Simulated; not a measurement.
Two isomers of C2H6GeSi: A = `C#[C][GeH2][SiH3]`, B = `C#C[SiH2][GeH3]`.

Computed with an electronic-structure code on PBE0-D4/def2-TZVP structures; ΔE is electronic, products minus reactants. CCSD(T)/CBS adds triple-zeta CCSD(T) − MP2 to the extrapolated MP2 energy (def2 sets, frozen cores). DFT in def2-TZVPP. B3LYP here is the variant with VWN-RPA as its local correlation; programs differ in this. For Ge outer-core shells are correlated without core-valence functions, which leaves a few kJ/mol of doubt a bond. Scalar relativity is left out up to krypton.

A:

```xyz
10

C     2.169    0.736   -1.553
C     1.454    0.631   -0.588
Ge    0.277    0.423    0.891
Si   -1.610   -0.841    0.176
H     2.807    0.834   -2.400
H    -0.127    1.824    1.376
H     1.048   -0.290    2.013
H    -1.163   -2.171   -0.312
H    -2.308   -0.120   -0.919
H    -2.547   -1.027    1.315
```

B:

```xyz
10

C    -0.802   -1.682   -2.001
C    -0.122   -0.885   -1.403
Si    0.859    0.318   -0.448
Ge   -0.250    0.755    1.612
H    -1.399   -2.386   -2.534
H     2.211   -0.247   -0.202
H     0.997    1.568   -1.240
H    -1.651    1.328    1.349
H    -0.391   -0.542    2.424
H     0.549    1.772    2.444
```

Problem. Which isomer does CCSD(T)/CBS put lower? Give the gap. (Best estimate.)

Solution. The calculation gave: B, by 17.7 kJ/mol.

Problem. Give E(B) − E(A) in kJ/mol with r2SCAN-D4, B3LYP, ωB97M-V, HF/def2-TZVPP, B2PLYP, PBE0-D4, CCSD(T)/def2-TZVPP. (Estimate.)

Solution. Computed: r2SCAN-D4 -22.8, B3LYP -20.9, ωB97M-V -19.2, HF/def2-TZVPP -15.7, B2PLYP -18.6, PBE0-D4 -20.6, CCSD(T)/def2-TZVPP -14.3. None reverses the order clearly.

Largest T1 diagnostic: 0.013.

Wall times of runs on species here (10 atoms): PBE0-D4/def2-TZVPP single point (2 runs), 2.9 to 4.7 s each; r2SCAN-D4/def2-TZVPP single point (2 runs), 4.4 to 7 s each; B97M-V/def2-TZVPP single point, 7.5 s; PBE0-D4/def2-TZVP relaxation (2 runs), 17 to 28 s each; PBE0-D4/def2-TZVP vibrational analysis, 2 min; CCSD(T)/def2-TZVPP single point (2 runs), 2 to 3.1 min each. They ran on 4 threads of Arm Neoverse N1 or Arm Neoverse V1 (where recorded). Some hosts were shared, and the program was a development build.
